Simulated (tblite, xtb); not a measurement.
C7H7, charge +1, singlet, geometry from GFN2-xTB (a state made from the parent by changing its charge). Base run: GFN1-xTB (xtb).

Geometry (Å):
```xyz
14

C      1.5114    -0.1491    -0.2758
C      1.0875    -0.1228     0.9939
C     -0.3968     0.2704     0.9631
C     -1.2087    -0.8160     0.2423
C     -0.7854    -0.8425    -1.0275
C      0.2355     0.1975    -0.9017
C     -0.3342     1.3506    -0.2246
H      2.4326    -0.4583    -0.7259
H      1.6207    -0.4113     1.8812
H     -0.8161     0.6529     1.8912
H     -1.9048    -1.4757     0.7273
H     -1.0002    -1.4946    -1.8494
H     -1.3193     1.6799    -0.5415
H      0.3320     2.1784    -0.0011
```
Charge +1, spin multiplicity 1.
All else is at xtb's defaults.
Base energy -17.95347 Eh.

Programs used: tblite, xtb; a row that names a program was run with it.

Variants of this job, named by their change:

| change | ΔE vs base (kcal/mol) | HOMO-LUMO gap (eV) | SCF cycles |
|---|---|---|---|
| base | 0.000 | 2.37 | 10 |
| program = tblite; method = gfn1; option = (--guess, eeq) | 0.000 | - | - |
| program = tblite; method = gfn1; option = (--efield, 0,0,0.1) | 0.131 | - | - |
| program = tblite; method = gfn1; option = (--etemp, 2000) | -0.018 | - | - |
| alpb = cs2 | -34.25 | 2.32 | 10 |
| acc = 0.1 | 0.000 | 2.37 | 11 |
| program = tblite; method = gfn1; option = --spin-polarized | 0.000 | - | - |

ALPB and GBSA are two models with their own fitted parameters for each solvent, which aren't always the measured dielectric constant.
